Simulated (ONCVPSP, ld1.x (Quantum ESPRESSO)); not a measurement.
Pseudopotentials across the periodic table

Generated with ld1.x 7.5 (TM, RRKJ, ultrasoft, PAW), atompaw 4.2 or ONCVPSP 4.0.1. The cutoff is in Ry: for ld1.x and atompaw files where the sum of valence levels is converged to 10 mRy in a Bessel basis, for ONCV files where the hardest occupied wave has 1 mHa per electron of residual kinetic energy. The error is the largest all-electron minus pseudo excitation energy over each file’s own test configurations (ionisations up to +4, promotions, holes and added fractions of an electron), all of which were solved. The labels leave out finer settings (local radius, basis sizes, second energies), which also bear on the numbers. Spin-polarised tests are not counted. The rows are a selection from randomly drawn settings: files with unsolved tests, undetermined cutoffs or missed reference levels are left out.

A true bound ghost makes a file unfit for plane-wave use even where its test errors are small: the radial tests pick states by their node count and pass the ghost by.

| element | potential | cutoff (Ry) | largest error (meV) | bound ghosts |
| --- | --- | --- | --- | --- |
| Al | ONCV, LDA (Perdew-Wang 92), non-relativistic, rc 1.90/2.15 (sp), local smoothed, core correction yes, reference 3s2 3p0.5, qcut 2.7/3.8, projectors 1/2 | 24 | +19 | none |
| Ni | TM semilocal, PBE, scalar-relativistic, rc 2.50/3.95/1.20/3.90 (spdf), local d, core correction yes, reference 3d9 4s1 4p0 | 160 | -1998 | none |
| Ga | TM semilocal, PBE, scalar-relativistic, rc 1.35/2.40 (sp), local p, core correction yes, reference 4s2 4p1 | 40 | -179 | none |
| Ru | PAW, PBE, scalar-relativistic, rc 1.95/2.25/2.25 (spd), local smoothed, core correction yes, reference 4s2 4p6 4d6 5s0 5p0 | 21 | -58 | none |
| Po | ONCV, PBE, scalar-relativistic, rc 1.25/1.25/1.25 (spd), local d, core correction no, reference 5s2 5p6 5d10 6s2 6p3, qcut 10.2/10.8/14.3, projectors 2/2/0 | 108 | -20 | none |
| At | ONCV, PW91, scalar-relativistic, rc 1.35/1.80 (sp), local s, core correction no, reference 6s2 6p5, qcut 3.8/4.4, projectors 0/2 | 127 | -66 | p |

Question: Fill in the row for Au: ONCV, LDA (Perdew-Zunger), scalar-relativistic, rc 1.10/1.75/1.60 (spd), local smoothed, core correction yes, reference 5s2 5p6 5d10, qcut 4.8/6.2/6, projectors 2/2/2.

Answer: cutoff 211 Ry, largest error -14 meV, bound ghosts: none.

Question: Fill in the row for Md: ONCV, PBE, scalar-relativistic, rc 2.25/2.80/2.25 (spd), local smoothed, core correction yes, reference 6s2 6p6 6d1 7s1 7p1, qcut 5.5/5.4/4.8, projectors 2/2/1.

Answer: cutoff 18 Ry, largest error -33 meV, bound ghosts: none.

Question: Fill in the row for Ni: PAW, BLYP, non-relativistic, rc 2.15/2.15/1.30 (spd), local smoothed, core correction yes, reference 3d8 4s1.5 4p0.5.

Answer: cutoff 70 Ry, largest error -153 meV, bound ghosts: s.

Run times: 9 timed runs behind this took 2.3 to 6.7 s of wall time each (median 3.3 s), on one thread (processor not recorded).
